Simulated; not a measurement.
`SC[CH2][SnH3]` + `NBF` → `FBN[CH2][SnH3]` + CH₃SH  (substitution at a C–C bond)

Calculated with an electronic-structure code (gas phase, PBE0-D4/def2-TZVP geometries, no zero-point term in ΔE). CBS: MP2 limit from def2 TZ/QZ plus the TZ coupled-cluster correction, frozen cores. This one scheme is used for every species. Functionals use def2-TZVPP. B3LYP here is the variant with VWN-RPA as its local correlation; programs differ in this. def2 core potentials past Kr. For Sn outer-core shells are correlated without core-valence functions, which leaves a few kJ/mol of doubt a bond. Each species was taken in one conformer, which may not be the lowest.

```json
{"level": "PBE0-D4", "ΔE (eV)": "0.40"}
{"level": "ωB97X-V", "ΔE (eV)": "0.39"}
{"level": "B2PLYP", "ΔE (eV)": "0.40"}
{"level": "B3LYP", "ΔE (eV)": "0.35"}
```

Problem. What does CCSD(T)/CBS give? (Best estimate.)

Solution. The program gave: +0.45 eV. The listed levels differ from it by -0.05, -0.06, -0.05, -0.10 eV.

Largest T1 diagnostic among the species: 0.013.

From PBE to PBE0 (25 % exact exchange), in def2-TZVPP and without D4, ΔE moves by +0.03 eV. In def2-TZVPP, CCSD(T) changes the Hartree–Fock value by +0.03 eV (the triples alone add +0.00 eV) and MP2 changes it by +0.09 eV.

CCSD(T)/CBS has its own doubt, a few kJ/mol and more with outer-core shells, so smaller differences from it don't rank the levels.

Wall-clock times of runs on species here (6 to 12 atoms): PBE0-D4/def2-TZVPP single point (4 runs), 0.35 to 6.5 s each; CCSD(T)/def2-TZVPP single point (4 runs), 1.4 s to 12 min each. They ran on 2 to 4 threads of various Arm Neoverse and Intel Xeon processors (where recorded). Some hosts were shared with other jobs. The program was a development build.
